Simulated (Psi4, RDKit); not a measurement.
Torsional profile of SMILES c1c[nH]c(-c2ccsc2)c1 (C8H7NS). Scanned: dihedral N3–C4–C5–C6; all other coordinates were relaxed at GFN2-xTB. Points at φ and −φ are mirror images. Heavy atoms are numbered in the order of the SMILES c1c[nH]c(-c2ccsc2)c1, hydrogens after them in the order of the atoms that carry them; the mirror image has the same energies with the sign of each dihedral reversed.

- MMFF94 // GFN2-xTB (RDKit)
- PBE-D3(BJ)/def2-SVP // GFN2-xTB (Psi4)

Energies relative to the lowest point of each profile, in kJ/mol:

| φ / ° | MMFF94 |
|---|---|
| -165 | 5.9 |
| -105 | 83.4 |
| -45 | 38.7 |
| 0 | 0.0 |
| 15 | 5.2 |
| 45 | 38.7 |
| 60 | 61.8 |
| 75 | 83.5 |
| 105 | 83.4 |
| 120 | 61.7 |
| 150 | 19.2 |
| 165 | 5.9 |

Q: Predict the corresponding PBE-D3(BJ)/def2-SVP column.

A: -165: 0.0; -105: 14.4; -45: 4.8; 0: 2.1; 15: 1.9; 45: 4.8; 60: 9.3; 75: 14.2; 105: 14.4; 120: 9.4; 150: 1.2; 165: 0.0 (kJ/mol).
